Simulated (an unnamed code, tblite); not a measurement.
Removing and adding an electron: NiI2(NCMe)2 (C₄H₆I₂N₂Ni). The state is a triplet with charge 0. Geometry: r2SCAN-D4/def2-SVP. The unnamed code, gas phase; energy differences of separate SCF runs; the oxidised species was run as a quartet alone; the reduced species was run as a doublet alone.

```xyz
15

Ni    0.7042    1.4680    0.3830
I    -0.8594    3.4051   -0.0559
I     3.0658    1.2031    1.2429
N     0.7198    0.5114   -1.3014
C     0.8319    0.0830   -2.3723
C     0.9832   -0.4312   -3.7152
H     1.9290   -0.0672   -4.1453
H     0.1487   -0.0899   -4.3461
H     0.9993   -1.5314   -3.7013
N    -0.3351    0.2931    1.5194
C    -0.9306   -0.2891    2.3250
C    -1.6696   -1.0019    3.3428
H    -2.1844   -0.2833    3.9982
H    -0.9832   -1.6116    3.9494
H    -2.4195   -1.6581    2.8768
```

In the def2 sets I takes a core potential; there is no spin–orbit coupling. The xTB rows come from tblite. HOMO above LUMO, or a gap near zero within one spin, warns that the state may not be the lowest or that an electron is smeared out. The order of the spin states hangs on the level: the singlet lies 0.50 eV below the triplet at PBE-D4/def2-TZVP, but 0.01 eV above it at r2SCAN-D4/def2-TZVP.

```json
{"level": "GFN1-xTB", "−HOMO (eV)": "–", "vertical IE (eV)": "12.26", "−LUMO (eV)": "–", "vertical EA (eV)": "6.40", "HOMO–LUMO gap (eV)": "–", "IE − EA (eV)": "5.86", "remarks": "–"}
{"level": "r2SCAN-D4/def2-TZVP", "−HOMO (eV)": "5.05", "vertical IE (eV)": "7.30", "−LUMO (eV)": "3.73", "vertical EA (eV)": "1.43", "HOMO–LUMO gap (eV)": "1.33", "IE − EA (eV)": "5.87", "remarks": "HOMO above zero (-1 doublet)"}
{"level": "PBE0-D4/def2-TZVP", "−HOMO (eV)": "5.89", "vertical IE (eV)": "7.52", "−LUMO (eV)": "2.61", "vertical EA (eV)": "1.37", "HOMO–LUMO gap (eV)": "3.28", "IE − EA (eV)": "6.14", "remarks": "–"}
{"level": "CAM-B3LYP-D4/def2-TZVP", "−HOMO (eV)": "7.04", "vertical IE (eV)": "7.72", "−LUMO (eV)": "1.61", "vertical EA (eV)": "1.51", "HOMO–LUMO gap (eV)": "5.43", "IE − EA (eV)": "6.21", "remarks": "–"}
```

Estimate the rows for GFN2-xTB, PBE-D4/def2-TZVP, B97M-V/def2-TZVP, BHLYP-D4/def2-TZVP.


```csv
level,−HOMO (eV),vertical IE (eV),−LUMO (eV),vertical EA (eV),HOMO–LUMO gap (eV),IE − EA (eV),remarks
GFN2-xTB,–,12.68,–,7.66,–,5.02,–
PBE-D4/def2-TZVP,4.74,7.06,4.19,1.69,0.55,5.37,"HOMO above zero (-1 doublet), gap within one spin near zero (-1 doublet)"
B97M-V/def2-TZVP,5.03,7.19,3.52,1.24,1.51,5.94,HOMO above zero (-1 doublet)
BHLYP-D4/def2-TZVP,6.77,7.69,0.39,0.85,6.38,6.84,–
```

   A HOMO above zero means that the electron is unbound at that level or that self-interaction error raises the level; the energy of removing that electron tells which. HOMO and LUMO are the levels of the spin that leaves or enters (xTB has no such levels and no spin-polarisation term). Other spin states of the ions may lie lower, which would lower the ionisation energy or raise the affinity. Raw xTB energy differences between charge states are shifted by several eV; the methods need an empirical correction for them. Sets without diffuse functions give affinities that are too small.

Wall time of the runs with 15 atoms in the input: PBE-D4/def2-TZVP single point in the unnamed code (3 runs), 7 to 20 s each on one NVIDIA H100 GPU, with 2 threads; r2SCAN-D4/def2-TZVP single point in the unnamed code (3 runs), 9 to 23 s each on one NVIDIA H100 GPU, with 2 threads; CAM-B3LYP-D4/def2-TZVP single point in the unnamed code (3 runs), 12 to 17 s each on one NVIDIA H100 GPU, with 2 threads; B97M-V/def2-TZVP single point in the unnamed code (3 runs), 13 to 22 s each on one NVIDIA H100 GPU, with 2 threads; PBE0-D4/def2-TZVP single point in the unnamed code (3 runs), 14 to 25 s each on one NVIDIA H100 GPU, with 2 threads; BHLYP-D4/def2-TZVP single point in the unnamed code (3 runs), 15 to 34 s each on one NVIDIA H100 GPU, with 2 threads. They ran on 2 threads of AMD EPYC 7R13, plus one NVIDIA H100 GPU. The hosts and some GPUs were shared with other jobs. The unnamed code was a development build.
